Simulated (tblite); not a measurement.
Species: C₄H₁₀NOSi₂ (doublet state).
SMILES with atom numbers: `[CH:1]#[C:2][Si@@H:3]([NH:4][CH3:5])[SiH2:6][O:7][CH2:8]` (hydrogens: H9 on C1; H10 on Si3; H11 on N4; H12, H13, H14 on C5; H15, H16 on Si6; H17, H18 on C8)
Bond orders are those of one Lewis drawing.

Computed with GFN2-xTB (tblite), gas phase: L-BFGS steps from a force-field or distance-geometry start until the largest atomic force falls under 0.01 eV/Å.

Step 80: E = -653.2203 eV
```
atom  x, y, z in Å  |  force x, y, z in eV/Å
C1      0.7761   -2.9884    0.4213    0.001  -0.004   0.002
C2      0.2232   -1.9826    0.0635   -0.010  -0.002  -0.014
Si3    -0.5846   -0.4190   -0.5352    0.008   0.011   0.003
N4     -1.7807   -0.1738    0.6866   -0.005  -0.023  -0.012
C5     -2.7103    0.9272    0.7094    0.023  -0.002  -0.012
Si6     0.8444    1.4022   -0.6032   -0.005   0.004   0.000
O7      2.3911    0.8993   -0.7621    0.008   0.026   0.008
C8      3.2073    0.1638   -0.0086    0.008   0.004  -0.030
H9      1.2450   -3.8752    0.7413    0.015   0.013   0.002
H10    -1.1398   -0.7881   -1.8658    0.016   0.008   0.007
H11    -2.1766   -1.0035    1.1033   -0.029   0.016   0.017
H12    -2.2201    1.8157    0.3147    0.021   0.013   0.000
H13    -3.6046    0.7372    0.1028    0.006  -0.007   0.023
H14    -3.0254    1.1304    1.7357   -0.018   0.003  -0.021
H15     0.7428    2.2759    0.5797   -0.003  -0.016   0.027
H16     0.7930    2.2528   -1.7917   -0.006  -0.029  -0.014
H17     4.1463   -0.1145   -0.4456   -0.025   0.001  -0.009
H18     2.8641   -0.2532    0.9176   -0.006  -0.015   0.021
```

Step 81: E = -653.2206 eV
```
atom  x, y, z in Å  |  force x, y, z in eV/Å
C1      0.7782   -2.9894    0.4237   -0.018   0.021  -0.003
C2      0.2239   -1.9841    0.0659    0.001  -0.017  -0.008
Si3    -0.5839   -0.4210   -0.5347    0.026   0.010   0.002
N4     -1.7808   -0.1749    0.6857   -0.004  -0.015  -0.009
C5     -2.7067    0.9290    0.7090    0.024   0.003  -0.011
Si6     0.8428    1.4028   -0.6024   -0.014  -0.014  -0.032
O7      2.3906    0.9031   -0.7627    0.005   0.029   0.011
C8      3.2053    0.1640   -0.0112   -0.007  -0.014   0.012
H9      1.2457   -3.8759    0.7455    0.022   0.005   0.003
H10    -1.1364   -0.7935   -1.8650    0.011   0.009   0.001
H11    -2.1793   -1.0041    1.1010   -0.032   0.014   0.018
H12    -2.2133    1.8176    0.3187    0.028   0.012  -0.004
H13    -3.5995    0.7441    0.0996   -0.006  -0.012   0.013
H14    -3.0247    1.1311    1.7344   -0.017  -0.001  -0.009
H15     0.7362    2.2723    0.5812    0.003   0.001   0.048
H16     0.7885    2.2561   -1.7896   -0.003  -0.037  -0.004
H17     4.1485   -0.1064   -0.4446   -0.033   0.001  -0.006
H18     2.8561   -0.2645    0.9093    0.016   0.003  -0.023
```

Step 82: E = -653.2209 eV
```
atom  x, y, z in Å  |  force x, y, z in eV/Å
C1      0.7801   -2.9895    0.4243   -0.035   0.046  -0.010
C2      0.2240   -1.9850    0.0664    0.015  -0.035   0.001
Si3    -0.5833   -0.4215   -0.5335    0.036   0.007   0.002
N4     -1.7809   -0.1761    0.6859   -0.006  -0.008  -0.002
C5     -2.7042    0.9297    0.7081    0.017   0.010  -0.003
Si6     0.8420    1.4032   -0.6016   -0.015  -0.026  -0.046
O7      2.3904    0.9053   -0.7626   -0.001   0.032   0.010
C8      3.2037    0.1631   -0.0127   -0.013  -0.004   0.008
H9      1.2474   -3.8755    0.7469    0.027  -0.003   0.004
H10    -1.1341   -0.7933   -1.8637    0.004   0.005  -0.012
H11    -2.1819   -1.0042    1.1008   -0.028   0.012   0.016
H12    -2.2096    1.8182    0.3196    0.036   0.012  -0.011
H13    -3.5964    0.7469    0.0982   -0.019  -0.017  -0.004
H14    -3.0244    1.1326    1.7322   -0.015  -0.003   0.009
H15     0.7322    2.2691    0.5832    0.007   0.014   0.058
H16     0.7851    2.2562   -1.7891    0.000  -0.037   0.002
H17     4.1479   -0.1049   -0.4441   -0.017  -0.001  -0.017
H18     2.8534   -0.2681    0.9054    0.008  -0.004  -0.005
```

Task: Estimate the geometry and energy of step 83. (The exact step hangs on the optimiser's Hessian estimate; all steps are aligned on step 82, rigid shifts and turns removed.)

Result: E = -653.2216 eV, largest force 0.071 eV/Å
```
atom  x, y, z in Å  |  force x, y, z in eV/Å
C1      0.7834   -2.9905    0.4280   -0.041   0.056  -0.013
C2      0.2255   -1.9874    0.0691    0.025  -0.046   0.008
Si3    -0.5812   -0.4242   -0.5313    0.035  -0.007  -0.001
N4     -1.7808   -0.1789    0.6854   -0.008   0.016   0.003
C5     -2.6970    0.9326    0.7059   -0.002   0.018   0.010
Si6     0.8379    1.4036   -0.6010   -0.006  -0.027  -0.034
O7      2.3888    0.9124   -0.7625   -0.003   0.026   0.016
C8      3.1988    0.1622   -0.0164   -0.026   0.001   0.015
H9      1.2516   -3.8754    0.7518    0.030  -0.010   0.005
H10    -1.1291   -0.7971   -1.8610   -0.005   0.000  -0.029
H11    -2.1891   -1.0041    1.0987   -0.021   0.005   0.010
H12    -2.1975    1.8211    0.3232    0.040  -0.003  -0.015
H13    -3.5880    0.7557    0.0933   -0.027  -0.015  -0.026
H14    -3.0228    1.1344    1.7281   -0.008  -0.002   0.028
H15     0.7232    2.2617    0.5891    0.012   0.023   0.051
H16     0.7770    2.2583   -1.7868    0.003  -0.033   0.005
H17     4.1475   -0.0955   -0.4432   -0.006  -0.003  -0.024
H18     2.8433   -0.2828    0.8933    0.007   0.001  -0.011
```

The energy changes by -0.0007 eV. The first-order estimate −F·Δx gives -0.0009 eV and the mean of the old and new forces, exact on a quadratic surface, -0.0007 eV. The step makes an angle of 81° with the force vector and moves no atom by more than 0.022 Å.

What follows is the cost of the whole relaxation. The run took 1.9 s wall on Arm Neoverse V1, one thread, on a shared host.
